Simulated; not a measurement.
The numbers below are computed, except where a source is named.
Task: Orbital eigenvalues (eV) of neutral berkelium, [Rn] 5f9 7s2, of relativity; Dirac values are averaged over j with weights 2j + 1. Spin-unpolarised spherical Kohn-Sham, PBEsol, point nucleus unless stated (finite: rms radius 5.8153 fm), a radial shooting solver on a logarithmic mesh with Libxc functionals. A level marked "c x" has the speed of light scaled by that factor and shares open shells by 2j + 1; other Dirac levels either fill j = l - 1/2 first or share by 2j + 1.

shell       non-rel.
4p           -1160.7
4d           -898.05
4f           -531.82
5s           -281.42
5p           -225.18
5d           -125.86
6s           -37.309
6p           -22.159
5f           -11.253
7s           -3.2935
6d (empty)   -2.5170
7p (empty)   -1.3370

Give the values at the level "Dirac, low j first".

Result: 
shell       Dirac, low j first  change of magnitude (%)
4p                     -1304.9                   +12.42
4d                     -886.91                    -1.24
4f                     -486.77                    -8.47
5s                     -383.24                   +36.18
5p                     -258.45                   +14.78
5d                     -120.35                    -4.38
6s                     -54.057                   +44.89
6p                     -24.950                   +12.60
5f                     -3.2477                   -71.14
7s                     -3.9760                   +20.72
6d (empty)            -0.94459                   -62.47
7p (empty)                   -                        -

Of two timed runs behind this, the shorter took 0.14 s of wall time and the longer 0.24 s, on one thread of Arm Neoverse V2. The hosts were shared with other jobs, which can slow a run.
